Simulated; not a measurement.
A set of 12 reactions (redistribution), with CCSD(T)/CBS values in kJ/mol:

```json
{"reaction": "`[AlH2][CH]1N[SiH2]1` + `FBOC[SiH3]` → `[AlH2][O]C[SiH3]` + `FBC1N[SiH2]1`", "ΔE": "-7.7"}
{"reaction": "`N1[SiH2][AsH]1` + `CC1[CH2][AlH][SiH2]1` → `C[As]1N[SiH2]1` + `[CH2]1C[SiH2][AlH]1`", "ΔE": "-15.8"}
{"reaction": "`[SiH3]C[AsH2]` + `OBN[SiH3]` → `[SiH3]N[AsH2]` + `OBC[SiH3]`", "ΔE": "104.9"}
{"reaction": "`C[O][GeH]([F])[Cl]` + `[NH2][SnH2][OH]` → `C[O][Ge]([OH])([F])[Cl]` + `[NH2][SnH3]`", "ΔE": "-15.7"}
{"reaction": "`[CH3][AlH][O][SiH2][GaH2]` + `C#C[SiH2][AlH2]` → `[AlH2][SiH2][SiH2][GaH2]` + `C#C[O][AlH][CH3]`", "ΔE": "188.4"}
{"reaction": "`O[SiH](Cl)[S][GeH2][Cl]` + `C[SiH](O)F` → `O[Si@H](Cl)[Si@@H](O)F` + `C[S][GeH2][Cl]`", "ΔE": "154.6"}
{"reaction": "`C[O][GeH]([CH3])[SH]` + `Cl[SiH]1[SiH2]S1` → `C[O][GeH]([SH])[Cl]` + `C[SiH]1[SiH2]S1`", "ΔE": "7.5"}
{"reaction": "`[SiH3][SiH2][GeH2][GeH2][SiH2][GeH3]` + `[SiH3][GeH2][SiH2][GeH2][SiH3]` → `[SiH3][GeH2][SiH2][SiH2][GeH3]` + `[SiH3][SiH2][GeH2][GeH2][GeH2][SiH3]`", "ΔE": "0.6"}
{"reaction": "`CSB(N)F` + `CO[SiH](N)O` → `COB(N)F` + `CS[SiH](N)O`", "ΔE": "-12.4"}
{"reaction": "`CO[Si](Cl)(Cl)Cl` + `C[N](C)[GaH2]` → `CO[Si](Cl)(Cl)N(C)C` + `[Cl][GaH2]`", "ΔE": "-47.9"}
{"reaction": "`[SiH3]C[AsH2]` + `O[Si]O[SiH3]` → `[SiH3]C[AsH][SiH3]` + `O[Si]O`", "ΔE": "69.4"}
{"reaction": "`[F][Al]([Cl])[GeH3]` + `[OH][GaH][Br]` → `[OH][GaH][GeH3]` + `[F][Al]([Cl])[Br]`", "ΔE": "-21.8"}
```

Gas-phase electronic energies from the program, PBE0-D4/def2-TZVP geometries. CCSD(T)/CBS is the MP2 limit (def2-TZVPP, def2-QZVPP) plus CCSD(T) − MP2 in def2-TZVPP, frozen cores. This one scheme is used for every species. Functionals use def2-TZVPP. def2 core potentials past Kr. For As, Br, Ga, Ge, Sn outer-core shells are correlated without core-valence functions, which leaves a few kJ/mol of doubt a bond. Scalar relativity is left out up to krypton. One conformer a species, not always the lowest.

**Question.** Give the mean, mean absolute and largest difference (level minus CCSD(T)/CBS, kJ/mol) for: PBE-D4, r2SCAN-D4, PBE0-D4, ωB97M-V, B2PLYP, r2SCAN, PBE0, HF/def2-TZVPP, SCS-MP2/def2-TZVPP, CCSD/def2-TZVPP, HF/def2-QZVPP, SCS-MP2/def2-QZVPP, HF/CBS(def2), MP2/CBS(def2). (Estimate.)

**Answer.** Computed: 
| level | mean | mean absolute | largest |
| --- | --- | --- | --- |
| PBE-D4 | -7.6 | 9.4 | -48.1 |
| r2SCAN-D4 | -3.7 | 4.2 | -23.5 |
| PBE0-D4 | -6.4 | 7.5 | -37.1 |
| ωB97M-V | -2.1 | 3.6 | -8.8 |
| B2PLYP | -1.1 | 3.1 | 6.7 |
| r2SCAN | -3.5 | 4.0 | -23.1 |
| PBE0 | -5.9 | 7.1 | -35.6 |
| HF/def2-TZVPP | 0.3 | 9.4 | 27.2 |
| SCS-MP2/def2-TZVPP | 0.9 | 4.1 | 12.2 |
| CCSD/def2-TZVPP | -0.9 | 3.0 | -12.3 |
| HF/def2-QZVPP | 0.8 | 9.7 | 29.7 |
| SCS-MP2/def2-QZVPP | 1.7 | 3.3 | 15.3 |
| HF/CBS(def2) | 0.9 | 9.7 | 30.1 |
| MP2/CBS(def2) | 1.7 | 3.2 | 11.4 |

The largest T1 diagnostic in the set is 0.015, for `C[N](C)[GaH2]` (customary mark 0.02).

CCSD(T)/CBS is a level of theory with its own doubt, and the functionals carry their triple-zeta basis error, so these figures describe this set and don't rank the functionals.

Wall-clock times of runs on species here (4 to 20 atoms): PBE-D4/def2-TZVPP single point (47 runs), 0.5 to 6 s each on 2 to 6 threads, plus one NVIDIA H100 GPU for 8 of the runs; r2SCAN-D4/def2-TZVPP single point (47 runs), 1.2 to 12 s each on 2 to 6 threads, plus one NVIDIA H100 GPU for 8 of the runs; wB97M-V/def2-TZVPP single point (47 runs), 2.2 to 28 s each on 2 to 6 threads, plus one NVIDIA H100 GPU for 8 of the runs; CCSD(T)/def2-QZVPP single point (4 runs), 14 s to 2.1 min each on 2 to 4 threads, plus one NVIDIA H100 GPU for 2 of the runs; PBE0-D4/def2-TZVP relaxation (46 runs), 2.7 s to 3.2 min each on 2 to 6 threads, plus one NVIDIA H100 GPU for 12 of the runs; PBE0-D4/def2-TZVP vibrational analysis (31 runs), 6 s to 4.1 min each on 2 to 4 threads, plus one NVIDIA H100 GPU for 2 of the runs. They ran on various AMD EPYC, Arm Neoverse and Intel Xeon processors (where recorded). Some hosts and some GPUs were shared, and the program was a development build.
